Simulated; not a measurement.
Consider the formal exchange of groups at the Si–C bond: `CCOC[SiH3]` + `CB(O)[SiH3]` → `CB(O)[SiH2][SiH3]` + `CCOC`.

Computed with an electronic-structure code on PBE0-D4/def2-TZVP structures; ΔE is electronic, products minus reactants. CCSD(T)/CBS is the MP2 limit (def2-TZVPP, def2-QZVPP) plus CCSD(T) − MP2 in def2-TZVPP, frozen cores. Functionals use def2-TZVPP. B3LYP here is the variant with VWN-RPA as its local correlation; programs differ in this. Each species was taken in one conformer, which may not be the lowest.

```tsv
level	ΔE (kJ/mol)
PBE-D4	-40.7
PBE0-D4	-39.6
B2PLYP	-28.1
PBE	-40.7
B3LYP	-29.9
HF/def2-TZVPP	-24.2
SCS-MP2/def2-TZVPP	-24.2
HF/CBS(def2)	-23.5
```

What does CCSD(T)/CBS give? (An estimate is asked.)

The calculation gave: -29.4 kJ/mol. The listed levels differ from it by -11.3, -10.2, 1.3, -11.3, -0.5, 5.2, 5.2, 5.9 kJ/mol.

Largest T1 diagnostic among the species: 0.014.

CCSD(T)/CBS has its own doubt, a few kJ/mol and more with outer-core shells, so smaller differences from it don't rank the levels.

Wall times of runs on species here: CCSD(T)/def2-TZVPP single point (4 runs), 2.8 to 13 min each. They ran on 2 to 4 threads of various Arm Neoverse and Intel Xeon processors (where recorded). Some shared hosts; development build.
